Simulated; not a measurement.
Isolated molecules relaxed with PBE0-D4/def2-TZVP; ΔE leaves out vibrations. CCSD(T)/CBS is the MP2 limit (def2-TZVPP, def2-QZVPP) plus CCSD(T) − MP2 in def2-TZVPP, frozen cores. This one scheme is used for every species. Functionals use def2-TZVPP. B3LYP here is the variant with VWN-RPA as its local correlation; programs differ in this. Elements past krypton have def2 core potentials. For Sn outer-core shells are correlated without core-valence functions, which leaves a few kJ/mol of doubt a bond. Each species was taken in one conformer, which may not be the lowest.

Reaction (stannylene formation by 1,1-elimination): `C[O][SnH]([Cl])[S]C` → `C[O][Sn][S]C` + HCl

`C[O][SnH]([Cl])[S]C`:

Z-matrix (Å, degrees):
```
C
O 1 1.411
H 1 1.096 2 111.8
H 1 1.097 2 112.4 3 122.1
H 1 1.093 2 107.7 3 -118.8
Sn 2 1.945 1 120.6 3 -67.6
S 6 2.380 2 107.6 1 -56.7
Cl 6 2.337 2 108.1 1 58.0
H 6 1.697 2 106.3 1 174.2
C 7 1.819 6 101.1 2 150.1
H 10 1.088 7 111.2 6 -52.5
H 10 1.089 7 111.5 6 71.0
H 10 1.090 7 105.7 6 -170.8
```

`C[O][Sn][S]C`:

```xyz
11

C     1.255   -1.025    0.331
O     0.615   -1.571   -0.789
Sn   -1.291   -1.716   -1.289
S    -2.227    0.293   -0.267
C    -0.871    1.474   -0.015
H     1.910   -1.780    0.779
H     1.879   -0.170    0.045
H     0.552   -0.688    1.103
H    -0.579    1.500    1.034
H    -1.239    2.457   -0.307
H    -0.004    1.227   -0.625
```

HCl:

```xyz
2

Cl    0.579   -0.141    0.230
H    -0.579    0.141   -0.230
```

```tsv
level	ΔE (kJ/mol)	difference from CCSD(T)/CBS
PBE-D4	54.7	-21.9
r2SCAN-D4	73.2	-3.4
PBE0-D4	73.8	-2.8
B3LYP-D4	51.0	-25.6
ωB97X-V	86.1	9.5
ωB97M-V	75.0	-1.6
B2PLYP	54.4	-22.2
PBE	48.6	-28.0
r2SCAN	71.4	-5.2
PBE0	68.3	-8.3
B3LYP	41.3	-35.3
HF/def2-TZVPP	81.4	4.8
MP2/def2-TZVPP	70.8	-5.8
SCS-MP2/def2-TZVPP	66.8	-9.8
CCSD/def2-TZVPP	72.1	-4.5
CCSD(T)/def2-TZVPP	72.4	-4.2
HF/def2-QZVPP	81.9	5.3
MP2/def2-QZVPP	73.4	-3.2
SCS-MP2/def2-QZVPP	70.4	-6.2
HF/CBS(def2)	82.0	5.4
MP2/CBS(def2)	75.0	-1.6
CCSD/CBS(def2)	76.3	-0.3
CCSD(T)/CBS	76.6	0
```

Largest T1 diagnostic among the species: 0.016.

The D4 term adds +9.7 kJ/mol with B3LYP and +5.6 kJ/mol with PBE0; it sums over pairs of atoms, weighted by their polarisabilities, and B3LYP, whose exchange is more repulsive, gets the larger term. From PBE to PBE0 (25 % exact exchange), in def2-TZVPP and without D4, ΔE moves by +19.7 kJ/mol. In def2-TZVPP, CCSD(T) changes the Hartree–Fock value by −8.9 kJ/mol (the triples alone add +0.3 kJ/mol) and MP2 changes it by −10.5 kJ/mol.

CCSD(T)/CBS has its own doubt, a few kJ/mol and more with outer-core shells, so smaller differences from it don't rank the levels.

Wall times of runs on species here (2 to 13 atoms): CCSD(T)/def2-QZVPP single point, 0.95 s on 2 threads; PBE0-D4/def2-TZVPP single point (3 runs), 0.2 to 7 s each on 2 threads, plus one NVIDIA H100 GPU for one of the runs; B3LYP-D4/def2-TZVPP single point (3 runs), 0.25 to 10 s each on 2 threads, plus one NVIDIA H100 GPU for one of the runs; CCSD(T)/def2-TZVPP single point (3 runs), 0.25 to 8 s each on 2 threads, plus one NVIDIA H100 GPU for 2 of the runs; wB97M-V/def2-TZVPP single point (3 runs), 0.8 to 34 s each on 2 threads, plus one NVIDIA H100 GPU for one of the runs; PBE0-D4/def2-TZVP relaxation (3 runs), 0.65 to 43 s each on 2 threads, plus one NVIDIA H100 GPU for 2 of the runs. The processor was AMD EPYC 7R13 (where recorded). Some hosts and some GPUs were shared, so the times are rough. The program was a development build.
